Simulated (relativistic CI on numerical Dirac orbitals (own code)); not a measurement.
Charge states of americium

Calculated at this level of theory: Dirac-Coulomb-Breit CI, orbitals from a KLI potential per configuration, a model potential for QED, valence Slater integrals scaled by 0.9 (own radial code, finite nucleus).

Each species is treated in one configuration, given outside its closed core. Radial values are for the open shell of highest l, unscaled and averaged over j; ζ includes the Breit term. Labels give the leading LS character, summed over repeated terms.

```tsv
Ion	Configuration	Its lowest level	LS weight (%)	ζ (cm⁻¹)	g_J	g√(J(J+1))	Next level	E (cm⁻¹)
Am73+	3d⁴	³P0	62	762000		0.00	⁵D1	1.8054e+06
Am74+	3d³	J = 3/2 (mixed)	43	772800	0.752	1.46	⁴F5/2	1.8338e+06
Am75+	3d²	³F2	70	783700	0.765	1.87	³P0	259010
Am76+	3d	²D3/2	100	794700	0.776	1.50	²D5/2	1.991e+06
Am77+	3s²3p⁶	¹S0	100			0.00		
Am78+	3s²3p⁵	²P°3/2	100	6.478e+06	1.310	2.54	²P°1/2	9.7185e+06
Am79+	3s²3p⁴	³P2	67	6.533e+06	1.313	3.22	¹S0	213790
Am80+	3s²3p³	J = 3/2 (mixed)	49	6.59e+06	1.316	2.55	⁴S°3/2	9.7244e+06
Am81+	3s²3p²	³P0	68	6.646e+06		0.00	³P1	9.8257e+06
Am82+	3s²3p	²P°1/2	100	6.703e+06	0.631	0.55	²P°3/2	1.0057e+07
Am83+	3s²	¹S0	100			0.00		
Am84+	3s	²S1/2	100		1.967	1.70		
Am85+	2s²2p⁶	¹S0	100			0.00		
Am86+	2s²2p⁵	²P°3/2	100	2.471e+07	1.274	2.47	²P°1/2	3.7057e+07
Am87+	2s²2p⁴	?	?	?	?	?	?	?
Am88+	2s²2p³	J = 3/2 (mixed)	50	2.526e+07	1.277	2.47	⁴S°3/2	3.7397e+07
Am89+	2s²2p²	³P0	67	2.554e+07		0.00	³P1	3.7793e+07
Am90+	2s²2p	²P°1/2	100	2.582e+07	0.574	0.50	²P°3/2	3.8728e+07
Am91+	2s²	¹S0	100			0.00		
Am92+	2s	²S1/2	100		1.909	1.65		
Am93+	1s²	¹S0	100			0.00
```

Problem. Fill in the row of Am87+.

Solution. Its lowest level ³P2; LS weight (%) 67; ζ (cm⁻¹) 2.498e+07; g_J 1.275; g√(J(J+1)) 3.12; Next level ¹S0; E (cm⁻¹) 683140.

Run times: 21 timed runs behind this took 0.06 to 0.12 s of wall time each (median 0.08 s), on one thread (processor not recorded).
